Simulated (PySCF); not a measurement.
Compound: [PdCl(CO)3]-, C₃ClO₃Pd (charge -1 and singlet state).
Bonds: Pd1–Cl2, Pd1–C3, Pd1–C5, Pd1–C7, C3–O4, C5–O6, C7–O8.

Method: PBE0-D3(BJ)/def2-SVP geometry optimisation, gas phase, def2 core potentials past Kr (PySCF 2.14.0); density fitting, grid level 1; the optimiser is geomeTRIC in internal coordinates, started from a GFN2-xTB structure with every atom displaced at random (about 0.03 Å).

Step 0: E = -25231.3372 eV
```
atom  x, y, z in Å  |  force x, y, z in eV/Å
Pd1     0.0283   -0.0846   -0.4348   -0.652   1.160  -0.156
Cl2     0.0830    0.1856    2.0760   -0.104   0.008  -0.030
C3      1.8851   -0.0163   -0.5746   10.280  -0.250   3.669
O4      3.1044   -0.0460   -0.1134   -9.298   0.243  -3.746
C5     -1.0458    1.6812   -0.5515   -1.944   2.974   2.138
O6     -1.6049    2.6187   -0.0827    2.152  -3.486  -1.988
C7     -0.9332   -1.7425   -0.4092    0.981   2.388  -0.986
O8     -1.3787   -2.6817    0.0065   -1.416  -3.037   1.098
```

Step 1: E = -25232.5086 eV
```
atom  x, y, z in Å  |  force x, y, z in eV/Å
Pd1     0.0498   -0.0527   -0.3951   -0.767   0.278  -0.275
Cl2     0.0405    0.2137    2.1130   -0.015   0.000   0.135
C3      1.9528    0.0017   -0.5497    0.268  -0.117   0.169
O4      3.0435   -0.0302   -0.1931    0.325   0.062  -0.142
C5     -1.0197    1.6626   -0.5205    0.085  -0.214   0.293
O6     -1.5753    2.5785   -0.1139    0.036  -0.008  -0.212
C7     -0.9403   -1.7437   -0.3975    0.386   0.573  -0.066
O8     -1.4130   -2.7155   -0.0269   -0.318  -0.573   0.099
```

Task: Estimate the geometry and energy of step 2. (The exact step hangs on the optimiser's Hessian estimate; all steps are aligned on step 1, rigid shifts and turns removed.)

Result: E = -25232.5506 eV, largest force 0.414 eV/Å
```
atom  x, y, z in Å  |  force x, y, z in eV/Å
Pd1     0.0396   -0.0449   -0.3687   -0.324   0.160  -0.198
Cl2     0.0195    0.2141    2.1561    0.006  -0.011   0.060
C3      1.9713    0.0021   -0.5405   -0.037  -0.124   0.193
O4      3.0784   -0.0249   -0.2383    0.161   0.060  -0.138
C5     -1.0182    1.6500   -0.5072    0.216  -0.320   0.151
O6     -1.5795    2.5784   -0.1451   -0.137   0.222  -0.095
C7     -0.9451   -1.7381   -0.3891    0.214   0.076   0.102
O8     -1.4278   -2.7224   -0.0508   -0.099  -0.063  -0.075
```

The energy changes by -0.0420 eV. The first-order estimate −F·Δx gives -0.0538 eV and the mean of the old and new forces, exact on a quadratic surface, -0.0413 eV. The step makes an angle of 67° with the force vector and moves no atom by more than 0.057 Å.

The cost below is that of the whole optimisation. Time: 2.8 min of wall time; peak memory 0.55 GiB. Hardware: Intel Xeon Platinum 8488C, one thread, shared host.
